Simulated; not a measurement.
Reactions of `FB(F)[SiH3]`.

Isolated molecules relaxed with PBE0-D4/def2-TZVP; ΔE leaves out vibrations. CBS: MP2 limit from def2 TZ/QZ plus the TZ coupled-cluster correction, frozen cores. This one scheme is used for every species. Functionals use def2-TZVPP. B3LYP here is the variant with VWN-RPA as its local correlation; programs differ in this. For As, Br outer-core shells are correlated without core-valence functions, which leaves a few kJ/mol of doubt a bond. Scalar relativity is left out up to krypton. One conformer a species, not always the lowest.

```json
{"reaction": "`FB(F)[SiH3]` + `O[SiH2]O[SiH2]S` → `[SiH3][SiH2]O[SiH2]S` + `OB(F)F`", "CCSD(T)/CBS(def2) (eV)": "-0.32"}
{"reaction": "`FB(F)[SiH3]` + `NC(N)O` → `NC(O)N[SiH3]` + `FBF`", "CCSD(T)/CBS(def2) (eV)": "-0.74"}
{"reaction": "`FB(F)[SiH3]` + `BrB1C=C1` → `FB([SiH3])Br` + `FB1C=C1`", "CCSD(T)/CBS(def2) (eV)": "0.37"}
{"reaction": "`FB(F)[SiH3]` + `C[NH][AlH][F]` → `C[N]([SiH3])[AlH][F]` + `FBF`", "CCSD(T)/CBS(def2) (eV)": "-0.78"}
{"reaction": "`FB(F)[SiH3]` + `F[SiH](F)F` → `FB(F)[Si](F)(F)F` + SiH₄", "CCSD(T)/CBS(def2) (eV)": "?"}
{"reaction": "`FB(F)[SiH3]` + `COC(O)C=N` → `O[SiH2]B(F)F` + `COCC=N`", "CCSD(T)/CBS(def2) (eV)": "-1.14"}
{"reaction": "`FB(F)[SiH3]` + `[OH][Al]([OH])[F]` → `[OH][Al]([F])[O][SiH3]` + `FBF`", "CCSD(T)/CBS(def2) (eV)": "-1.38"}
{"reaction": "`FB(F)[SiH3]` + `CCO` → `CCOB(F)F` + SiH₄", "CCSD(T)/CBS(def2) (eV)": "?"}
{"reaction": "`FB(F)[SiH3]` + CH₄ → `CB(F)[SiH3]` + H–F", "CCSD(T)/CBS(def2) (eV)": "?"}
{"reaction": "`FB(F)[SiH3]` + `C[AsH]C` → `C[As](C)[SiH3]` + `FBF`", "CCSD(T)/CBS(def2) (eV)": "-0.56"}
```

Fill in the missing values. (An estimate is asked.)

Computed: `FB(F)[SiH3]` + `F[SiH](F)F` → `FB(F)[Si](F)(F)F` + SiH₄: +0.14 eV; `FB(F)[SiH3]` + `CCO` → `CCOB(F)F` + SiH₄: -1.63 eV; `FB(F)[SiH3]` + CH₄ → `CB(F)[SiH3]` + H–F: +1.59 eV.

Largest T1 diagnostic: 0.014, for `FB(F)[SiH3]`.

Wall times of runs on species here (2 to 13 atoms): PBE0-D4/def2-TZVPP single point (27 runs), 0.15 to 6 s each; PBE0-D4/def2-TZVP relaxation (27 runs), 0.76 to 91 s each; CCSD(T)/def2-TZVPP single point (27 runs), 0.25 s to 16 min each; PBE0-D4/def2-TZVP vibrational analysis (23 runs), 1.2 s to 5.7 min each. They ran on 2 to 4 threads of various AMD EPYC, Arm Neoverse and Intel Xeon processors (where recorded). Some hosts were shared with other jobs. The program was a development build.
